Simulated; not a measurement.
The protactinium ion Pa12+, configuration [Xe] 4f14 5d10 6s1 (the NIST ground configuration). Calculated with a radial shooting solver on a logarithmic mesh with Libxc functionals: scalar-relativistic Kohn-Sham, PBE, spin-polarised, spherical densities, finite nucleus; open shells are filled with parallel spins first (spin-orbit coupling, left out, can overturn this in heavy ions); Fermi nuclear charge, rms radius 5.6995 fm.

Normalised radial functions P(r) = r R(r), r in bohr:

r	6p up
0.001133	0.0033
0.001499	0.0052
0.001999	0.0082
0.002666	0.0129
0.003556	0.0201
0.004743	0.0312
0.006326	0.0478
0.00837	0.0707
0.01116	0.1024
0.01489	0.1415
0.01986	0.1822
0.02649	0.2103
0.03533	0.2013
0.04712	0.1262
0.06234	-0.0202
0.08315	-0.2019
0.1109	-0.2935
0.1479	-0.1592
0.1973	0.1754
0.2631	0.4101
0.3482	0.2169
0.4643	-0.3220
0.6193	-0.6054
0.826	-0.1710
1.102	0.6407
1.469	1.0170
1.944	0.7164
2.593	0.2444
3.459	0.0355
4.613	0.0018

6p up (empty): eigenvalue -168.04 eV, 4 radial nodes at r = 0.0603, 0.171, 0.394, 0.879 bohr, <r> = 1.50 bohr, 90 % of the charge inside 2.09 bohr.

The calculation behind this needed 0.45 s (wall time) on one thread (processor not recorded).
